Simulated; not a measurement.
All-electron atom: Rn2+ in [Hg] 6p4 (the NIST ground configuration). All-electron calculation, scalar-relativistic Kohn-Sham, BLYP, spin-polarised, spherical densities, finite nucleus; open shells are filled with parallel spins first (spin-orbit coupling, left out, can overturn this in heavy ions); Fermi nuclear charge, rms radius 5.6915 fm. Program: a radial shooting solver on a logarithmic mesh with Libxc functionals.

Unscreened Slater integrals over Kohn-Sham orbitals (hartree). They are taken over the spin-up orbitals.

\begin{tabular}{lr}
integral & value \\ \hline
F0(6p,6p) & 0.40126 \\
F2(6p,6p) & 0.21993 \\
F0(6p,6s) & 0.43944 \\
G1(6p,6s) & 0.27474 \\
F0(6p,5d) & 0.49068 \\
F2(6p,5d) & 0.16002 \\
G1(6p,5d) & 0.054451 \\
G3(6p,5d) & 0.049078 \\
F0(6s,6s) & 0.49713 \\
F0(6s,5d) & 0.58642 \\
G2(6s,5d) & 0.11206 \\
F0(5d,5d) & 0.83779 \\
F2(5d,5d) & 0.44218 \\
F4(5d,5d) & 0.29831 \\
\end{tabular}

Derived for the open shells (J is the average intra-shell exchange parameter used in DFT+U). 6p: J = F2/5 = 0.04399 hartree.

Timing: the calculation behind this took 0.39 s of wall time on one thread (processor not recorded).
